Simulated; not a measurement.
Results of a calculation; reference values are marked as such.
Db4+, configuration [Rn] 5f14 6d1 (the NIST ground configuration).

Code: a radial shooting solver on a logarithmic mesh with Libxc functionals. Model: Dirac Kohn-Sham, PBE, spin-unpolarised, spherical densities, finite nucleus; open shells fill j = l - 1/2 first; Fermi nuclear charge, rms radius 5.96 fm (estimated from 0.836 A^(1/3) + 0.57 fm).

Energy parts (eV):
| part | energy |
|---|---|
| total | -1080734.59 |
| kinetic | 1445446.30 |
| electron-nucleus | -2899319.58 |
| Hartree | 389902.26 |
| exchange-correlation | -16763.57 |

Orbitals (lengths in bohr, moments of r in powers of bohr; r(max) is where P^2 peaks):
\begin{tabular}{lrrrr}
orbital & occ. & eigenvalue (eV) & <r> & r(max) \\ \hline
1s1/2 & 2 & -161114.8 & 0.01106 & 0.006219 \\
2s1/2 & 2 & -31775.20 & 0.04547 & 0.03911 \\
2p1/2 & 2 & -30854.72 & 0.03592 & 0.02654 \\
2p3/2 & 4 & -23283.23 & 0.04810 & 0.03734 \\
3s1/2 & 2 & -8376.847 & 0.1195 & 0.1116 \\
3p1/2 & 2 & -7938.301 & 0.1111 & 0.1021 \\
3p3/2 & 4 & -6134.927 & 0.1328 & 0.1232 \\
3d3/2 & 4 & -5447.362 & 0.1136 & 0.09369 \\
3d5/2 & 6 & -5115.441 & 0.1197 & 0.09903 \\
4s1/2 & 2 & -2324.681 & 0.2570 & 0.2470 \\
4p1/2 & 2 & -2115.680 & 0.2531 & 0.2417 \\
4p3/2 & 4 & -1615.563 & 0.2937 & 0.2809 \\
4d3/2 & 4 & -1287.933 & 0.2861 & 0.2671 \\
4d5/2 & 6 & -1202.025 & 0.2974 & 0.2777 \\
4f5/2 & 6 & -770.5466 & 0.2781 & 0.2295 \\
4f7/2 & 8 & -746.0142 & 0.2834 & 0.2340 \\
5s1/2 & 2 & -586.5045 & 0.5163 & 0.4977 \\
5p1/2 & 2 & -497.0649 & 0.5285 & 0.5051 \\
5p3/2 & 4 & -361.9492 & 0.6119 & 0.5815 \\
5d3/2 & 4 & -231.3887 & 0.6598 & 0.6089 \\
5d5/2 & 6 & -211.7020 & 0.6872 & 0.6319 \\
5f5/2 & 6 & -64.2911 & 0.8819 & 0.7157 \\
5f7/2 & 8 & -60.9339 & 0.9065 & 0.7307 \\
6s1/2 & 2 & -122.4482 & 1.110 & 1.024 \\
6p1/2 & 2 & -93.8435 & 1.210 & 1.095 \\
6p3/2 & 4 & -70.5009 & 1.450 & 1.301 \\
6d3/2 & 1 & -38.9938 & 1.912 & 1.634 \\
6d5/2 & 0 & -37.1174 & 2.002 & 1.715 \\
\end{tabular}

The highest occupied level is 6d3/2 at -38.994 eV. The density falls to 0.001 e/bohr^3 at r = 3.25 bohr. The electron density at the nucleus is 1.878e+07 e/bohr^3. For comparison, the ionisation energy in NIST's Atomic Spectra Database is 43 eV (theoretical). In exact Kohn-Sham theory the highest level is minus the ionisation energy, but local and semilocal functionals leave it too shallow, through self-interaction and a potential that decays too fast; potentials with the right tail come closer.

Beside tabulated values, note that spin-unpolarised runs miss the spin-polarisation part of the exchange energy of open shells.

Run time: the calculation behind this took 0.19 s of wall time on one thread (processor not recorded).
